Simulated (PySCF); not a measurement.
Molfile (atoms numbered from 1):
```
C3H7ClSi
     RDKit          3D

 12 12  0  0  0  0  0  0  0  0999 V2000
    1.7090   -0.7552   -0.3234 C   0  0  0  0  0  0  0  0  0  0  0  0
    0.2263   -0.0659    0.5580 Si  0  0  0  0  0  4  0  0  0  0  0  0
    0.4913   -0.0483    2.6108 Cl  0  0  0  0  0  0  0  0  0  0  0  0
   -0.8771    1.2176   -0.1657 C   0  0  0  0  0  0  0  0  0  0  0  0
   -1.4967   -0.2141   -0.0721 C   0  0  0  0  0  0  0  0  0  0  0  0
    2.5945   -0.1251   -0.1521 H   0  0  0  0  0  0  0  0  0  0  0  0
    1.9358   -1.7744    0.0221 H   0  0  0  0  0  0  0  0  0  0  0  0
    1.5043   -0.7861   -1.4045 H   0  0  0  0  0  0  0  0  0  0  0  0
   -1.3271    1.9775    0.4831 H   0  0  0  0  0  0  0  0  0  0  0  0
   -0.6846    1.5999   -1.1753 H   0  0  0  0  0  0  0  0  0  0  0  0
   -1.6958   -0.7223   -1.0232 H   0  0  0  0  0  0  0  0  0  0  0  0
   -2.3245   -0.3308    0.6364 H   0  0  0  0  0  0  0  0  0  0  0  0
  1  2  1  0
  2  3  1  0
  2  4  1  0
  4  5  1  0
  5  2  1  0
  1  6  1  0
  1  7  1  0
  1  8  1  0
  4  9  1  0
  4 10  1  0
  5 11  1  0
  5 12  1  0
M  END
```

Geometry: PBE0-D3(BJ)/def2-SVP; GIAO absolute shieldings from PySCF 2.14.0 with density-fitted response routines, gas phase, non-relativistic, averaged over equivalent atoms.

At PBE0/aug-cc-pVDZ (186 basis functions, 18 s wall time on 1 thread of an Arm Neoverse V1, shared host):
```tsv
atoms	σ (ppm)
C4/C5	194.1
C1	197.6
Si2	452.3
Cl3	1009.6
H9/H12	30.46
H6/H7/H8	30.67
H10/H11	30.83
```

**Question.** Estimate the result of repeating the calculation with LC-wPBE/pcSseg-2.

**Answer.** 
```tsv
atoms	σ at LC-wPBE/pcSseg-2	change
C4/C5	189.2	-4.9
C1	191.2	-6.4
Si2	381.6	-70.7
Cl3	998.4	-11.2
H9/H12	30.42	-0.04
H6/H7/H8	30.73	+0.06
H10/H11	30.78	-0.05
```

The largest change is at Si2 (silicon bonded to 3 C, Cl, in a 3-membered ring). Cost: 292 basis functions, 52 s wall time on 1 thread of an Arm Neoverse V2, shared host.
